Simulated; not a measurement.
Reaction (redistribution): `[NH2][Sn][Cl]` + `Cl[SiH2]C[SiH2]Cl` → `[Cl][Sn][Cl]` + `N[SiH2]C[SiH2]Cl`

Computed with an electronic-structure code on PBE0-D4/def2-TZVP structures; ΔE is electronic, products minus reactants. CBS: MP2 limit from def2 TZ/QZ plus the TZ coupled-cluster correction, frozen cores. Functionals use def2-TZVPP. def2 core potentials past Kr. For Sn outer-core shells are correlated without core-valence functions, which leaves a few kJ/mol of doubt a bond. One conformer a species, not always the lowest.

| level | ΔE (kJ/mol) |
| --- | --- |
| r2SCAN-D4 | -34.7 |
| MP2/def2-QZVPP | -31.6 |
| HF/CBS(def2) | -45.2 |
| MP2/CBS(def2) | -32.6 |

Question: What does CCSD(T)/CBS give? (Best estimate.)

Answer: The calculation gave: -33.5 kJ/mol. The listed levels differ from it by -1.2, 1.9, -11.7, 0.9 kJ/mol.

Largest T1 diagnostic among the species: 0.016.

In def2-TZVPP, CCSD(T) changes the Hartree–Fock value by +13.7 kJ/mol (the triples alone add +2.1 kJ/mol) and MP2 changes it by +14.6 kJ/mol.

CCSD(T)/CBS has its own doubt, a few kJ/mol and more with outer-core shells, so smaller differences from it don't rank the levels.

Wall-clock times of runs on species here: PBE0-D4/def2-TZVP vibrational analysis (3 runs), 18 to 90 s each. They ran on 2 to 4 threads of Arm Neoverse V1 (where recorded), plus one NVIDIA H100 GPU for one of the runs. Some shared hosts and GPUs; development build.
